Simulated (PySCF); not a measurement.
# Relativistic effects on the NMR shieldings of Fluoroiodoacetonitrile (N#C[C@H](F)I, C$_{2}$HFIN)

Molfile (atoms numbered from 1):
```
C2HFIN
     RDKit          3D

  6  5  0  0  0  0  0  0  0  0999 V2000
    1.6104    1.4605   -0.3862 N   0  0  0  0  0  0  0  0  0  0  0  0
    0.8176    0.6428   -0.1841 C   0  0  0  0  0  0  0  0  0  0  0  0
   -0.1553   -0.4115    0.0712 C   0  0  2  0  0  0  0  0  0  0  0  0
   -0.2110   -1.2785   -0.9530 F   0  0  0  0  0  0  0  0  0  0  0  0
   -2.1102    0.4745    0.4132 I   0  0  0  0  0  0  0  0  0  0  0  0
    0.0858   -0.9387    1.0058 H   0  0  0  0  0  0  0  0  0  0  0  0
  1  2  3  0
  2  3  1  0
  3  4  1  0
  3  5  1  0
  3  6  1  1
M  END
```

Method: GIAO shieldings at PBE0/pcSseg-1 (x2c-TZVPall-2c with s functions decontracted on I), gas phase, Gaussian nuclear model, structure from PBE0-D3(BJ)/def2-SVP; PySCF 2.14 with density-fitted X2C routines.

Isotropic shieldings, spin-free X2C:
```
atoms  σ (ppm)
   I5     2787
   F4    353.9
   N1    -66.0
   C2     64.5
   C3    103.4
   H6    24.61
```

Q: Give the shieldings of the two-component calculation and the changes.

A: 
```csv
atoms,place against the nearest atom past Zn,spin change,"σ, full (ppm)"
I5,itself,+1447,4233
F4,2 bonds away,+3.5,357.4
N1,3 bonds away,+3.4,-62.6
C2,2 bonds away,+0.3,64.8
C3,bonded,+45.6,149.0
H6,2 bonds away,-0.28,24.34
```

Spin change: spin–orbit X2C less spin-free X2C; at a heavy nucleus it also holds the spin-dependent field terms, which shield all compounds of the element alike (a few ppm at F already). Among H and C the largest spin change is at C3 (bonded): shielded by 45.6 ppm, so its chemical shift falls against a spin-free estimate.

Q: How much does spin–orbit coupling lower the total energy, and what happens to the HOMO–LUMO gap?

A: With screened-nuclear spin–orbit coupling the energy falls by 33.3 eV, nearly all of it in the cores of the heavy atoms; the gap goes from 5.91 to 5.66 eV.

Of two timed runs behind this (inputs of 6 atoms), the shorter needed 48 s of wall time and the longer 2.8 min, on one thread of Arm Neoverse N1. The hosts were shared with other jobs, which can slow a run.
